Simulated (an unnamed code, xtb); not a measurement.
One start, two levels: GeSe3, start arrangement: rhombus, atoms in the order Se-Ge-Se-Se.

```xyz
4

Se    -1.1927     0.2164     0.3290
Ge    -0.1153     1.6078    -1.4757
Se     1.1927    -0.2164    -0.3290
Se     0.1153    -1.6078     1.4757
```
Charge 0, spin multiplicity 1.

With GFN2-xTB in xtb the first stationary point (minimum) lies 174.9 kJ/mol below the start; the atoms rearrange to a network that is planar, 4 bonds (1 Ge with 2 neighbours, 3 Se with 2 neighbours), SMILES [Ge]1[Se][Se][Se]1; point group C2v.

### Question
What does PBE-D3(BJ)/def2-TZVP, restricted as run in the unnamed code give from the same start?

### Answer
The same connectivity: the first stationary point (minimum) lies 188.2 kJ/mol below the start; the atoms rearrange to a network that is planar, 4 bonds (1 Ge with 2 neighbours, 3 Se with 2 neighbours), SMILES [Ge]1[Se][Se][Se]1; point group C2v.
Distances (Å): Se1–Ge2 2.434, Se1–Se4 2.362, Ge2–Se3 2.434, Se3–Se4 2.362; angles (°): Ge2–Se1–Se4 89.6, Se1–Ge2–Se3 88.7, Ge2–Se3–Se4 89.6, Se1–Se4–Se3 92.2. The multiplicity was held at 1; other spin states were not compared, and one may lie lower. Bonds are judged by distance (1.2 times the sum of covalent radii, 1.32 for bridging hydrogen, 1.5 where pieces are held stiffly; atoms across a flat four-ring of two O, N, S or halogen bridges, and doubly bridged s-block atoms, are not joined).
